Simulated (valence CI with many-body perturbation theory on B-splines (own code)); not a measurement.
## Questions on Fl¹⁰⁷⁺

Method: relativistic CI+MBPT: five valence electrons over a frozen Dirac-Fock core [He], a basis of 9 s, 9 p, 8 d, 6 f, 3 g, 1 h functions for each j, with the one-electron correlation potential Σ1, the two-electron term Σ2, the three-electron term Σ3, Breit, model QED; selected CI, second order for the rest, scaled by the run's own slope (own B-spline code, finite nucleus).

No measured spectrum was set against this ion. As an estimate, large intervals hold to a few tenths of a per cent, small ones and those within an open d or f shell to about a per cent. Among the levels kept, up to 2300 cm⁻¹ of a level comes from second order outside the variational space, and about a tenth of that is noise between levels of different J, which matters for small intervals. The start configuration was taken from a lighter ion of the sequence.

Levels are named by their leading jj configuration (3d3/2^4 stands for four electrons in 3d with j = 3/2), which in mixed levels can hold well under half, so a name can repeat and another be missing.

Rates and lifetimes use the calculated energies. Strong lines usually hold to 10 to 20 %, long lifetimes can be off by a factor of two.

**Question.** What is the ground level?

**Answer.** (2s^2 2p1/2^2 2p3/2) J=3/2, composition 50 % 2s2 2p3 2P° + 28 % 2s2 2p3 2D° + 22 % 2s2 2p3 4S°, g = 1.247.

**Question.** How well does LS coupling describe the low levels?

**Answer.** Among the lowest 20 levels the leading LS term, summed over configurations, holds 61 % on average. For single configurations the figures are 61 % in LS and 100 % in jj coupling. Terms mix most in the J = 3/2 level at 1715.3 Ry, where the leading one holds 37 %.

**Question.** What is the ionisation energy?

**Answer.** 42190 eV.

**Question.** What are the static dipole polarisabilities of the lowest levels?

**Answer.** (2s^2 2p1/2^2 2p3/2) J=3/2 4.24e-06 (tensor 4.3e-07) bohr³, of which the core gives 1.98e-08.

**Question.** Where does the other parity begin?

**Answer.** At (2s 2p1/2^2 2p3/2^2) J=5/2, 950.2 Ry.

Timing: the run behind this needed 15 s of wall time on one thread of Arm Neoverse V2. The host was shared with other jobs.
